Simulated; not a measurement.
Ru40+, configuration [He] 2s2 (the NIST ground configuration).

Method: scalar-relativistic Kohn-Sham, PBEsol, spin-polarised, spherical densities, finite nucleus; Fermi nuclear charge, rms radius 4.4809 fm; computed with a radial shooting solver on a logarithmic mesh with Libxc functionals.

Energy parts (Ry):
part                        energy
total                  -4832.23784
kinetic                 5085.11174
electron-nucleus      -10060.88480
Hartree                  213.98620
exchange-correlation     -70.45099

Orbitals (lengths in bohr, moments of r in powers of bohr; <r^-3> diverges for s and p1/2; r(max) is where P^2 peaks):
| orbital | occ. | eigenvalue (Ry) | <1/r> | <r^-3> | r(max) | <r^4> |
|---|---|---|---|---|---|---|
| 1s | 2 | -1873.316 | 46.02 | - | 0.02169 | 5.742e-06 |
| 2s | 2 | -446.0575 | 11.15 | - | 0.1179 | 0.0007874 |

The highest occupied level is 2s at -6068.9 eV. For comparison, the ionisation energy in NIST's Atomic Spectra Database is 6137 eV (semi-empirical). In exact Kohn-Sham theory the highest level is minus the ionisation energy, but local and semilocal functionals leave it too shallow, through self-interaction and a potential that decays too fast; potentials with the right tail come closer. The electron density at the nucleus is 1.123e+05 e/bohr^3 (large components only). The density falls to 0.001 e/bohr^3 at r = 0.46 bohr. Summed over all electrons, <r^2> = 0.04657 bohr^2, which gives a Langevin (diamagnetic) susceptibility term of -0.0369 x 10^-6 cm^3/mol.

Timing: the calculation behind this took 0.04 s of wall time on one thread (processor not recorded).
